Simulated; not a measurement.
The numbers below are computed, except where a source is named.
The radium ion Ra13+, configuration [Xe] 4f14 5d7 (the NIST ground configuration).

Code: a radial shooting solver on a logarithmic mesh with Libxc functionals. Model: scalar-relativistic Kohn-Sham, exchange-only LDA, spin-polarised, spherical densities, point nucleus; open shells are filled with parallel spins first (spin-orbit coupling, left out, can overturn this in heavy ions).

Energy parts (Ry):
total: -49806.4097
kinetic: 57641.3052
electron-nucleus: -124178.0732
Hartree: 17544.5541
exchange: -814.1958

Orbitals (lengths in bohr, moments of r in powers of bohr):
orbital  occ.  eigenvalue (Ry)       <r^4>
1s up       1        -7672.032   2.471e-07
1s down     1        -7672.031   2.471e-07
2s up       1        -1423.084  0.00003458
2s down     1        -1423.042  0.00003458
2p up       3        -1201.495  0.00003026
2p down     3        -1201.458  0.00003026
3s up       1        -364.8338    0.001227
3s down     1        -364.8100    0.001227
3p up       3        -302.6180    0.001421
3p down     3        -302.5930    0.001421
3d up       5        -245.0088    0.001092
3d down     5        -244.9746    0.001092
4s up       1        -101.2213     0.02545
4s down     1        -101.1768     0.02544
4p up       3        -80.84632     0.03476
4p down     3        -80.80112     0.03470
4d up       5        -59.13800     0.04442
4d down     5        -59.08520     0.04426
4f up       7        -35.65968     0.05555
4f down     7        -35.60081     0.05500
5s up       1        -32.97881      0.4643
5s down     1        -32.75967      0.4612
5p up       3        -26.66985      0.7237
5p down     3        -26.42262      0.7212
5d up       5        -19.60522       1.306
5d down     2        -19.34485       1.313

The highest occupied level is 5d down at -263.20 eV. Summed over all electrons, <r^2> = 17.97 bohr^2, which gives a Langevin (diamagnetic) susceptibility term of -14.2 x 10^-6 cm^3/mol. The density falls to 0.001 e/bohr^3 at r = 2.12 bohr.

Timing: the run behind this took 0.28 s of wall time on one thread (processor not recorded).
